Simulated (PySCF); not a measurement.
**Diatomics of Si with the halogens**

PBE0 with triple-zeta basis sets in PySCF, for the lowest determinant that a PBE0 search found; no spin–orbit coupling. De refers to high-spin ground-configuration atoms. A positive dipole means M(−)Si(+).

| M | basis | state (unpaired electrons) | Re (Å) | ωe (cm⁻¹) | De (eV) | μ (D) |
| --- | --- | --- | --- | --- | --- | --- |
| Cl | x2c-TZVPPall | doublet (π ↑) | 2.068 | 534 | 4.44 | 0.79 |
| Br | def2-TZVPP | doublet (π ↑) | 2.231 | 423 | 3.93 | 0.78 |
| I | def2-TZVPP | doublet (π ↑) | 2.443 | 363 | 3.33 | 0.57 |
| At | def2-TZVPP | doublet (π ↑) | 2.535 | 335 | 3.06 | 0.31 |

The shortest bond is that of SiCl (2.068 Å), the longest that of SiAt (2.535 Å).

The rows differ in basis set, which adds steps of its own.

Down a group the atoms grow and get heavier, so bonds lengthen and wavenumbers fall; this series shows no clear exception.

These are scalar-relativistic numbers at best; spin–orbit coupling would shift them, the dissociation energy most. States were picked by a PBE0 search and need not be the measured ground states.
